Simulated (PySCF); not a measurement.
Species: C4H8N2SSi.
Z-matrix (Å and degrees, PBE0-D3(BJ)/def2-SVP geometry), rows numbered from 1:
```
C 
S   1  1.8255
Si  2  2.1210  1   99.53
N   3  1.7790  2  108.84  1   -58.58
C   4  1.3848  3  127.31  2   142.49
C   5  1.3708  4  106.05  3   177.36
N   6  1.3698  5  110.41  4    -0.02
C   7  1.3055  6  105.44  5    -0.12
H   1  1.0988  2  111.22  3   -63.73
H   1  1.0987  2  111.03  3    59.26
H   1  1.0977  2  106.46  3   177.78
H   3  1.4897  2  114.17  1    57.55
H   3  1.4868  2  106.18  1  -178.98
H   5  1.0878  4  122.04  3    -2.98
H   6  1.0895  5  127.79  4   179.57
H   8  1.0910  4  121.38  3     3.45
```

Computed with PySCF at PBE0/def2-SVPD, non-relativistic, on one gas-phase PBE0-D3(BJ)/def2-SVP geometry that isn't relaxed in the solvent. The solvent is an IEF-PCM continuum (van der Waals radii × 1.2). Only the electrostatic response of the medium enters.

Gas phase at PBE0/def2-SVPD: HOMO -6.80 eV, LUMO -0.22 eV, dipole 3.32 D.

What does the continuum do to the energy, the frontier levels and the dipole at PBE0/def2-SVPD in cyclohexane and benzene?

```json
{"solvent": "cyclohexane", "ε": "2.017", "E(solvent) − E(gas) (kcal/mol)": "-2.92", "polarisation term (kcal/mol)": "-3.15", "distortion of the solute (kcal/mol)": "0.23", "HOMO (eV)": "-6.82", "LUMO (eV)": "-0.15", "dipole (D)": "3.77"}
{"solvent": "benzene", "ε": "2.271", "E(solvent) − E(gas) (kcal/mol)": "-3.33", "polarisation term (kcal/mol)": "-3.64", "distortion of the solute (kcal/mol)": "0.31", "HOMO (eV)": "-6.83", "LUMO (eV)": "-0.15", "dipole (D)": "3.84"}
```

Polarisation term: ½ Σ q·V over the induced surface charges. Distortion: the rise of the solute's own energy as its density leaves the gas-phase optimum. From cyclohexane to benzene the lowering changes by a factor 1.14, Onsager's factor (ε − 1)/(2ε + 1) by 1.14 and ε itself by 1.1.

Which radius a makes the point-dipole formula ΔE = −[(ε − 1)/(2ε + 1)]·μ²/a³ give the value in benzene, with the gas-phase dipole?

μ = 1.306 au and |ΔE| = 0.00531 Eh give a = 2.22 Å; the farthest nucleus lies 3.75 Å from the centroid of the nuclei, so such a sphere wouldn't even hold the nuclei. The formula assumes a rigid point dipole at the centre of a sphere.

How does the static polarisability (PBE0/def2-SVPD, frozen core, with the continuum's full static response) change?

```json
{"medium": "gas", "isotropic (au)": "104.7", "principal values (au)": "89.3, 101.3, 123.5", "⟨r²⟩ of the electrons (bohr²)": "1491.2"}
{"medium": "cyclohexane", "isotropic (au)": "118.5", "principal values (au)": "101.0, 116.0, 138.6", "⟨r²⟩ of the electrons (bohr²)": "1491.6"}
{"medium": "benzene", "isotropic (au)": "120.7", "principal values (au)": "102.9, 118.4, 140.8", "⟨r²⟩ of the electrons (bohr²)": "1491.7"}
```

The isotropic value in benzene is 1.15 times the gas-phase one; no cavity-field correction is applied. ⟨r²⟩ is taken about the centre of nuclear charge.

Run times: 3 timed runs behind this (TDDFT PBE0/def2-SVPD; inputs of 16 atoms) took 41 to 54 s of wall time each, on one thread (processor not recorded).
